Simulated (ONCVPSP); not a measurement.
# Cutoff test, Fr, ONCV

Fr (Z = 87), optimised norm-conserving Vanderbilt (ONCV), made with ONCVPSP 4.0.1 (PBEsol, scalar-relativistic). Core [Xe] 4f14 5d10, reference 6s2 6p6 7s1. Waves: 6s+7s: rc 3.35 bohr, ncon 4, nbas 9, qcut 4.3 1/bohr, 3 projectors, debl 2.7 Ha; 6p: rc 3.40 bohr, ncon 4, nbas 7, qcut 4.7 1/bohr, 2 projectors, debl 2.6 Ha; d scattering state at 0.03 Ha: rc 3.05 bohr, ncon 4, nbas 7, qcut 3 1/bohr, 1 projector. Local part: polynomial inside 2.75 bohr (lpopt 2, dvloc0 0 Ha). Core correction: Teter function, fcfact 3.5, rcfact 1.2.

Task: For each optimised wave give the share of its norm inside rc, the residual kinetic energy above qcut (Ha) and the cutoffs (Ha) for errors of 10, 1, 0.1 and 0.01 mHa per electron.

Result:

```
         wave  norm inside rc  residual KE  10 mHa  1 mHa  0.1 mHa  0.01 mHa
           6s           0.987      1.5e-08     1.6    4.4      6.0       6.9
           7s           0.112      6.9e-08     1.2    3.9      5.9       7.1
s projector 3           0.169      1.0e-04     5.8    7.3      9.7      28.2
           6p           0.913      1.9e-08     2.2    3.1      5.6       7.5
p projector 2           0.213      1.8e-05     4.9    7.3      9.7      14.0
d projector 1           0.279      1.2e-05     1.8    2.6      3.5       5.2
```

The occupied waves need 4.4 Ha and 6.0 Ha for 1 and 0.1 mHa.

The ONCVPSP run behind this took 5.4 s on one thread (processor not recorded).
